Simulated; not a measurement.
An input meant for ZrCp2(CCH)2 (C14H12Zr) (charge 0, singlet).

```yaml
crystal:
  periodic: [true, true, true]
  atoms:
    - {symbol: Zr, position_ang: [0.164869, -0.000848, 0.003652]}
    - {symbol: C, position_ang: [-1.810181, 0.188381, 1.556912]}
    - {symbol: C, position_ang: [-0.894555, 1.204154, 1.954620]}
    - {symbol: C, position_ang: [0.273479, 0.565479, 2.474611]}
    - {symbol: C, position_ang: [0.080049, -0.841355, 2.395509]}
    - {symbol: C, position_ang: [-1.203586, -1.078169, 1.814843]}
    - {symbol: H, position_ang: [-2.808311, 0.350817, 1.132434]}
    - {symbol: H, position_ang: [-1.046626, 2.286869, 1.867259]}
    - {symbol: H, position_ang: [1.171001, 1.075153, 2.842127]}
    - {symbol: H, position_ang: [0.798504, -1.609816, 2.699154]}
    - {symbol: H, position_ang: [-1.644754, -2.062390, 1.613320]}
    - {symbol: C, position_ang: [-1.657051, -0.624806, -1.598351]}
    - {symbol: C, position_ang: [-0.470089, -1.184881, -2.149505]}
    - {symbol: C, position_ang: [0.389678, -0.110260, -2.525881]}
    - {symbol: C, position_ang: [-0.275022, 1.115553, -2.232908]}
    - {symbol: C, position_ang: [-1.535245, 0.802023, -1.645943]}
    - {symbol: H, position_ang: [-2.519705, -1.188571, -1.222356]}
    - {symbol: H, position_ang: [-0.239189, -2.251804, -2.241377]}
    - {symbol: H, position_ang: [1.399661, -0.211736, -2.940617]}
    - {symbol: H, position_ang: [0.127220, 2.120039, -2.401137]}
    - {symbol: H, position_ang: [-2.287542, 1.528382, -1.314308]}
    - {symbol: C, position_ang: [1.542366, 1.734053, 0.003380]}
    - {symbol: C, position_ang: [2.378544, 2.650550, 0.011474]}
    - {symbol: H, position_ang: [3.113340, 3.446620, 0.018067]}
    - {symbol: C, position_ang: [1.525643, -1.749169, -0.012824]}
    - {symbol: C, position_ang: [2.351135, -2.674908, -0.039689]}
    - {symbol: H, position_ang: [3.076367, -3.479390, -0.062465]}
basis:
  gaussian: {orbitals: def2-mTZVPP}
hamiltonian: {xc: {name: CAM-B3LYP}}
scf: {lower_state_search: light}
output: {forces: true}
```

```sh
$ dft run in.yaml --threads 4 --pin off --events-out ev --progress --plain --max-ram 6963MiB
```

Problem. Predict how the program answers.

Solution. The input was rejected before any iteration. The species is marked periodic without a cell.
```
Error: YAML parse error: error: line 2 column 3: crystal: missing field `lattice` (a structure is typed as `lattice` and `atoms`, a molecule's as `atoms` in Å alone, or read from a run's directory, `checkpoint`)
 --> <input>:2:3
1 | crystal:
2 |   periodic: [true, true, true]
3 |   atoms:
4 |     - {symbol: Zr, position_ang: [0.164869, -0.000848, 0.003652]}
```

The run behind this (27 atoms in its input) lasted 0.05 s of wall time on 4 threads of Arm Neoverse V2. The host was shared, so the time is rough. The program was a development build.
